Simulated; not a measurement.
`BNCC` + H₂S → `BNCS` + CH₄ at 298.15 K and 1 bar (substitution at a C–C bond).

Isolated molecules relaxed with PBE0-D4/def2-TZVP; ΔE leaves out vibrations. CCSD(T)/CBS adds triple-zeta CCSD(T) − MP2 to the extrapolated MP2 energy (def2 sets, frozen cores). This one scheme is used for every species. One conformer a species, not always the lowest.

```tsv
species	CCSD(T)/CBS energy (Eh)	H − E (kJ/mol)	S (J/(mol·K))
`BNCC`	-160.44809	293.3	299.8
H₂S	-398.97279	49.9	205.7
`BNCS`	-518.95594	218.6	310.9
CH₄	-40.46206	127.4	186.2
```

H − E and S are ideal-gas, rigid-rotor, harmonic terms from PBE0-D4/def2-TZVP, for one conformer and one mirror image of each species. 1 Eh = 2625.50 kJ/mol, R = 8.31446 J/(mol·K).

By hand: ΔE, ΔH, ΔS and ΔG.

ΔE = (-518.95594) + (-40.46206) − (-160.44809) − (-398.97279) = 0.00288 Eh = 7.6 kJ/mol. Δ(H − E) = 218.6 + 127.4 − 293.3 − 49.9 = 2.8, so ΔH = 10.4 kJ/mol. ΔS = 310.9 + 186.2 − 299.8 − 205.7 = -8.4 J/(mol·K). ΔG = 10.4 − 298.15 × (-8.4)/1000 = 12.9 kJ/mol.

By hand: the equilibrium constant, and the temperature at which ΔG would vanish if ΔH and ΔS stayed fixed.

log₁₀ K = −ΔG/(RT ln 10) = -2.3. ΔH and −TΔS have one sign here, so there is no such temperature.

The number of gas molecules stays the same, so ΔS is small and ΔH decides. A doubt of 5 kJ/mol in ΔE shifts log₁₀ K by 0.9 here. Other conformers and mirror images would add mixing entropy, several J/(mol·K) or more a flexible species. These are equilibria of isolated gas molecules and say nothing of rates. Largest T1 diagnostic: 0.013 (customary marks: 0.02 for closed shells, 0.045 for open ones).

ΔS is within the doubt of such terms, so its sign, and with it that verdict, could turn.

Wall times of runs on species here (3 to 12 atoms): PBE0-D4/def2-TZVP relaxation (4 runs), 0.6 to 46 s each; PBE0-D4/def2-TZVP vibrational analysis (4 runs), 1.7 s to 2.9 min each. They ran on 2 threads of Intel Xeon Platinum 8375C (where recorded). Some hosts were shared, so the times are rough. The program was a development build.
